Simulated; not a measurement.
The einsteinium ion Es79+, configuration [Ar] 3d2 (the NIST ground configuration). Method: non-relativistic Kohn-Sham, TPSS, spin-polarised, spherical densities, point nucleus; open shells are filled with parallel spins first (spin-orbit coupling, left out, can overturn this in heavy ions); meta-GGA in the generalised Kohn-Sham scheme; relativity is left out, which matters for an element this heavy; computed with a radial shooting solver on a logarithmic mesh with Libxc functionals.

Unscreened Slater integrals over Kohn-Sham orbitals (hartree). They are taken over the spin-up orbitals. Empty in this configuration: 4s.

\begin{tabular}{lr}
integral & value \\ \hline
F0(3d,3d) & 7.5408 \\
F2(3d,3d) & 3.9403 \\
F4(3d,3d) & 2.5594 \\
F0(3d,3p) & 6.8265 \\
F2(3d,3p) & 3.2440 \\
G1(3d,3p) & 3.2446 \\
G3(3d,3p) & 2.2316 \\
F0(3d,3s) & 6.5622 \\
G2(3d,3s) & 2.2590 \\
F0(3d,2p) & 9.4306 \\
F2(3d,2p) & 3.0912 \\
G1(3d,2p) & 3.0059 \\
G3(3d,2p) & 1.7447 \\
F0(3d,4s) & 4.1233 \\
G2(3d,4s) & 0.37168 \\
F0(3p,3p) & 6.4174 \\
F2(3p,3p) & 3.2292 \\
F0(3p,3s) & 6.1998 \\
G1(3p,3s) & 3.9123 \\
F0(3p,2p) & 8.4403 \\
F2(3p,2p) & 2.2234 \\
G0(3p,2p) & 0.86201 \\
G2(3p,2p) & 0.96796 \\
F0(3p,4s) & 4.0112 \\
G1(3p,4s) & 0.42747 \\
F0(3s,3s) & 6.0262 \\
F0(3s,2p) & 7.8920 \\
G1(3s,2p) & 0.82894 \\
F0(3s,4s) & 3.9580 \\
G0(3s,4s) & 0.32287 \\
F0(2p,2p) & 17.078 \\
F2(2p,2p) & 8.2131 \\
F0(2p,4s) & 4.5927 \\
G1(2p,4s) & 0.26868 \\
F0(4s,4s) & 3.2651 \\
\end{tabular}

Derived for the open shells (J is the average intra-shell exchange parameter used in DFT+U). 3d: Racah B = F2/49 - 5 F4/441 = 0.05139 hartree, C = 35 F4/441 = 0.2031 hartree, C/B = 3.95, F4/F2 = 0.650, J = (F2 + F4)/14 = 0.4643 hartree.

The run behind this took 0.11 s (wall time) on one thread (processor not recorded).
